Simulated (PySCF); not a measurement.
These 3 structures share the formula C4H6Te. Method used: PySCF, PBE0-D3(BJ)/def2-SVP geometry optimisation, gas phase, def2 core potentials past Kr. One conformer each; no zero-point energy, no entropy. No frequencies were run at this level. Point groups hold within 0.08 Å.

Question: Rank from lowest to highest electronic energy at this level (kcal/mol).
A. `[CH2:1]=[CH:2][CH2:3][CH:4]=[Te:5]` with C1–C2–C3–C4 -123°, C2–C3–C4–Te5 3°
B. `[CH2:1]=[C:2]([CH3:3])[CH:4]=[Te:5]` with C1–C2–C4–Te5 180°
C. Te(vinyl)2 (`C=C[Te]C=C`)

Answer: B (0.0), A (11.6), C (15.5).

```json
{"SMILES": "C=C(C)C=[Te]", "E (Eh)": "-423.71340", "E rel (kcal/mol)": "0.0", "dipole (D)": "2.40", "point group": "–", "A, B, C (MHz)": "8643, 1226, 1081"}
{"SMILES": "C=CCC=[Te]", "E (Eh)": "-423.69495", "E rel (kcal/mol)": "11.6", "dipole (D)": "1.93", "point group": "C1", "A, B, C (MHz)": "7165, 1217, 1076"}
{"SMILES": "C=C[Te]C=C", "E (Eh)": "-423.68866", "E rel (kcal/mol)": "15.5", "dipole (D)": "0.56", "point group": "near Cs", "A, B, C (MHz)": "6767, 1681, 1349"}
```

Q: As an exercise, what shares would exp(−E/RT) give at 2000 K from these electronic energies alone (no entropy, no degeneracies)?

A: RT = 3.974 kcal/mol: C=C(C)C=[Te] 93.1 %, C=CCC=[Te] 5.1 %, C=C[Te]C=C 1.9 %.

Run times: 3 timed runs behind this (PBE0-D3(BJ)/def2-SVP geometry optimisation; inputs of 11 atoms) needed 26 to 82 s of wall time each, on one thread of Arm Neoverse V2 or Intel Xeon Platinum 8259CL (where recorded). Some hosts were shared, so the times are rough.
